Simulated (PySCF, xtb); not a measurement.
Ga(H)2(OH)(MeCN) (C2H6GaNO), SMILES CC#N.[OH][GaH2] (of its parts, which are bonded in the computed structure), neutral, multiplicity 1.

Harmonic wavenumbers (cm⁻¹) from GFN2-xTB (xtb) at its own minimum, in rising order: 18, 32, 49, 138, 177, 207, 284, 356, 381, 407, 469, 547, 579, 725, 984, 989, 1010, 1354, 1392, 1394, 1743, 1781, 2376, 3013, 3016, 3017, 3724.

### Question
What does PBE0-D3(BJ)/def2-SVP (PySCF 2.14.0) give at its own minimum? (Estimate from the structure and the level; the computed values follow.)

### Answer
11, 43, 68, 170, 189, 290, 387, 409, 478, 528, 664, 684, 740, 824, 981, 1034, 1035, 1380, 1432, 1432, 1936, 1974, 2455, 3077, 3186, 3187, 3923. Paired by order, the mean absolute difference is 88 cm⁻¹ and the zero-point energies are 43.1 and 46.5 kcal/mol.
